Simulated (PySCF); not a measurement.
Isomers of C7H8SSi.

All values: PBE0/pcSseg-1 (PySCF) at GFN2-xTB geometries, gas phase, one conformer each.

Question: Rank by LUMO energy, highest first.
A. `[CH:1]#[C:2][C:3]1([C:4]#[CH:5])[CH2:6][SiH2:7][CH2:8][S:9]1` with C2–C3–C6–Si7 -163°, C3–C6–Si7–C8 20°, C6–Si7–C8–S9 12°, Si7–C8–S9–C3 -33°
B. `[CH:1]#[C:2][C:3](=[C:4]=[S:5])[SiH2:6][CH:7]1[CH2:8][CH2:9]1` with C2–C3–Si6–C7 171°, C3–Si6–C7–C8 -163°
C. `[CH:1]#[C:2][C:3]#[C:4][C@H:5]1[CH2:6][SiH2:7][CH2:8][S:9]1` with C4–C5–C6–Si7 74°, C5–C6–Si7–C8 21°, C6–Si7–C8–S9 11°, Si7–C8–S9–C5 -33°
D. `[CH:1]#[C:2][SiH2:3]/[C:4]([C:5]#[CH:6])=[CH:7]\[S:8][CH3:9]` with C2–Si3–C4–C5 -100°, C4–C7–S8–C9 178°
E. `CC(=S)C#CC1=CC[SiH2]1`

Answer: A (-0.36 eV), C (-0.88 eV), D (-1.14 eV), B (-2.31 eV), E (-2.75 eV).

Question: Rank by HOMO energy, lowest first.
A. `[CH:1]#[C:2][C:3]#[C:4][C@H:5]1[CH2:6][SiH2:7][CH2:8][S:9]1` with C4–C5–C6–Si7 74°, C5–C6–Si7–C8 21°, C6–Si7–C8–S9 11°, Si7–C8–S9–C5 -33°
B. `[CH:1]#[C:2][SiH2:3]/[C:4]([C:5]#[CH:6])=[CH:7]\[S:8][CH3:9]` with C2–Si3–C4–C5 -100°, C4–C7–S8–C9 178°
C. `[CH:1]#[C:2][C:3](=[C:4]=[S:5])[SiH2:6][CH:7]1[CH2:8][CH2:9]1` with C2–C3–Si6–C7 171°, C3–Si6–C7–C8 -163°

Answer: A (-6.53 eV), C (-6.41 eV), B (-6.18 eV).

All values together:

| SMILES | μ (D) | HOMO (eV) | LUMO (eV) | lowest IAO charge (e) | highest IAO charge (e) | lowest Hirshfeld charge (e) | highest Hirshfeld charge (e) |
| --- | --- | --- | --- | --- | --- | --- | --- |
| C#CC1(C#C)C[SiH2]CS1 | 1.73 | -6.56 | -0.36 | -0.633 (C) | +0.756 (Si) | -0.168 (C) | +0.346 (Si) |
| C#C[SiH2]/C(C#C)=C\SC | 2.48 | -6.18 | -1.14 | -0.504 (C) | +0.783 (Si) | -0.159 (C) | +0.351 (Si) |
| C#CC(=C=S)[SiH2]C1CC1 | 1.63 | -6.41 | -2.31 | -0.427 (C) | +0.825 (Si) | -0.137 (C) | +0.361 (Si) |
| CC(=S)C#CC1=CC[SiH2]1 | 4.27 | -6.21 | -2.75 | -0.540 (C) | +0.765 (Si) | -0.161 (C) | +0.369 (Si) |
| C#CC#C[C@H]1C[SiH2]CS1 | 1.64 | -6.53 | -0.88 | -0.632 (C) | +0.752 (Si) | -0.168 (C) | +0.345 (Si) |

Conformers: `[CH:1]#[C:2][C:3]1([C:4]#[CH:5])[CH2:6][SiH2:7][CH2:8][S:9]1` with C2–C3–C6–Si7 -163°, C3–C6–Si7–C8 20°, C6–Si7–C8–S9 12°, Si7–C8–S9–C3 -33°; `[CH:1]#[C:2][SiH2:3]/[C:4]([C:5]#[CH:6])=[CH:7]\[S:8][CH3:9]` with C2–Si3–C4–C5 -100°, C4–C7–S8–C9 178°; `[CH:1]#[C:2][C:3](=[C:4]=[S:5])[SiH2:6][CH:7]1[CH2:8][CH2:9]1` with C2–C3–Si6–C7 171°, C3–Si6–C7–C8 -163°; `[CH:1]#[C:2][C:3]#[C:4][C@H:5]1[CH2:6][SiH2:7][CH2:8][S:9]1` with C4–C5–C6–Si7 74°, C5–C6–Si7–C8 21°, C6–Si7–C8–S9 11°, Si7–C8–S9–C5 -33°.

Run times: 5 timed runs behind this (PBE0/pcSseg-1 NMR shielding; inputs of 17 atoms) needed 24 to 71 s of wall time each (median 49 s), on one thread of various AMD EPYC and Arm Neoverse processors. The hosts were shared with other jobs, which can slow a run.
